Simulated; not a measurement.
Reactions of C2H8OSi2 (`CC[Si]O[SiH3]`).

Computed with an electronic-structure code on PBE0-D4/def2-TZVP structures; ΔE is electronic, products minus reactants. CCSD(T)/CBS adds triple-zeta CCSD(T) − MP2 to the extrapolated MP2 energy (def2 sets, frozen cores). This one scheme is used for every species, atoms too. Double bonds are as drawn, so ΔE can hold a change between cis and trans. Functionals use def2-TZVPP. B3LYP here is the variant with VWN-RPA as its local correlation; programs differ in this. Open shells (•) are unrestricted, without spin–orbit coupling. Spin–orbit coupling would lower the free atoms: a little for C, O, Si. Each species was taken in one conformer, which may not be the lowest.

```
                                                     reaction  PBE0-D4 (eV)  B3LYP-D4 (eV)  MP2/CBS(def2) (eV)  CCSD(T)/CBS(def2) (eV)
    `CC[Si]O[SiH3]` + `O[SiH3]` → `[SiH3]O[Si]O[SiH3]` + `CC`         -1.82          -1.93               -1.91                   -1.88
               `CC[Si]O[SiH3]` + HCl → `CC[Si]Cl` + `O[SiH3]`          0.02           0.12                0.05                    0.09
                       `CC[Si]O[SiH3]` → `O[SiH2]/C=C/[SiH3]`          0.54           0.58                0.49                    0.52
`CC[Si]O[SiH3]` + `N=C(O)CO` → `OC/C(O)=N\[SiH3]` + `CC[Si]O`          0.38           0.46                0.44                    0.47
            `CC[Si]O[SiH3]` + `CCS` → `CC[Si]C` + `[SiH3]OCS`          2.00           2.08                2.17                    2.10
                         `CC[Si]O[SiH3]` → `C=C[SiH2][SiH2]O`          0.58           0.68                0.67                    0.65
                `CC[Si]O[SiH3]` + H₂S → `[SiH3]O[Si]S` + `CC`         -1.29          -1.27               -1.28                   -1.23
                        `CC[Si]O[SiH3]` → `C1C[SiH2][SiH2]O1`          0.19           0.51                0.42                    0.45
             `CC[Si]O[SiH3]` + CH₃SH → `CS[Si]O[SiH3]` + `CC`         -1.33          -1.33               -1.34                   -1.28
                   `CC[Si]O[SiH3]` → 2 C• + 8 H• + O• + 2 Si•         48.92          49.23               49.71                   49.30
```

Largest T1 diagnostic: 0.015, for `[SiH3]O[Si]S`.

Wall-clock times of runs on species here (2 to 13 atoms): PBE0-D4/def2-TZVPP single point (19 runs), 0.2 to 7 s each on 2 to 4 threads, plus one NVIDIA H100 GPU for one of the runs; B3LYP-D4/def2-TZVPP single point (19 runs), 0.25 to 9.5 s each on 2 to 4 threads, plus one NVIDIA H100 GPU for one of the runs; CCSD(T)/def2-TZVPP single point (19 runs), 0.25 s to 4.1 min each on 2 to 4 threads, plus one NVIDIA H100 GPU for 2 of the runs; PBE0-D4/def2-TZVP vibrational analysis (16 runs), 1.5 s to 3.7 min each on 2 to 4 threads. They ran on various AMD EPYC, Arm Neoverse and Intel Xeon processors (where recorded). Some hosts and some GPUs were shared, and the program was a development build.
